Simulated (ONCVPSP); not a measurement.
**What one change does to a pseudopotential (Cf, ONCV)**

- Element: Cf
- Generator: ONCVPSP 4.0.1
- Type: optimised norm-conserving Vanderbilt (ONCV)
- Functional: PBE
- Relativity: non-relativistic
- Frozen core: [Xe] 4f14 5d10
- Valence charge: 20
- Reference configuration: 5f10 6s2 6p6 7s2
- Partial waves: 6s+7s: rc 2.55 bohr, ncon 4, nbas 8, qcut 4.1 1/bohr, 2 projectors; 6p: rc 1.75 bohr, ncon 4, nbas 7, qcut 5 1/bohr, 2 projectors, debl 1.7 Ha; d scattering state at 0.21 Ha: rc 1.90 bohr, ncon 5, nbas 8, qcut 4.3 1/bohr, 2 projectors, debl 3.6 Ha; 5f: rc 1.20 bohr, ncon 4, nbas 9, qcut 13 1/bohr, 2 projectors, debl 1 Ha
- Local potential: polynomial inside 1.00 bohr (lpopt 5, dvloc0 1 Ha)
- Core correction: polynomial model core, fcfact 0.2

In the d channel the program set the typed energies aside and used 0.050, 3.650 Ha.

Change: s: qcut 3.3; p: qcut 4; d: qcut 3.4; f: qcut 10.3.

Cutoffs: the cutoffs (Ha) at which the residual kinetic energy of the hardest occupied pseudo-wave falls to 1 and 0.1 mHa per electron; they do not see the model core or the augmentation charge, which bear on the density cutoff. Errors are all-electron minus pseudo energies relative to the spin-unpolarised reference configuration.

Task: How do hardness, ghosts and transferability respond?

Result: The potential gets harder (70 Ha and 78 Ha → 118 Ha and 238 Ha); both files keep a bound ghost (p, s); of the 4 tests that both files solve, the error grows in 2 and shrinks in 1 by more than 15 % and 0.3 meV (median size 6.4 → 22.9 meV).

```csv
quantity,base,changed
"cutoff, loose",70 Ha,118 Ha
"cutoff, tight",78 Ha,238 Ha
loose cutoff by channel,"s 6.3 Ha, p 22 Ha, f 70 Ha","s 4.7 Ha, p 41 Ha, f 118 Ha"
bound ghosts,"s, p","s, p"
GHOST(+) flags under 300 eV,"s at 67.3 eV, d at 90.4 eV","s at 59.0 eV, d at 90.3 eV"
"error for 5f10 6s2 6p6 7s1, meV [ΔE 5.49 eV]",-0.1,-0.1
"error for 5f10 6s2 6p6 7s0, meV [ΔE 15.72 eV]",-0.8,-1.4
"error for 5f9 6s2 6p6 7s0, meV [ΔE 48.32 eV]",-78,-47
"error for 5f11 6s2 6p6 7s0, meV [ΔE -1.89 eV]",+12,+44
s: phases at 2.59 bohr within 0.05 rad from the reference energy up to (Ha; the scan ends near 5),2.1,1.6
p: phases at 1.78 bohr within 0.05 rad from the reference energy up to (Ha; the scan ends near 5),4.8,4.9
d: phases at 1.93 bohr within 0.05 rad from the reference energy up to (Ha; the scan ends near 5),3.3,3.3
f: phases at 1.22 bohr within 0.05 rad from the reference energy up to (Ha; the scan ends near 5),to the end of the scan,to the end of the scan
"rms error of d²Exc/dni dnj with the model core, mHa",1.84,2.17
```

 A true bound ghost makes a file unfit for plane-wave use even where its test errors are small: the radial tests pick states by their node count and pass the ghost by.

Run times: of two timed runs behind this, the shorter took 4.4 s of wall time and the longer 4.5 s, on one thread (processor not recorded).
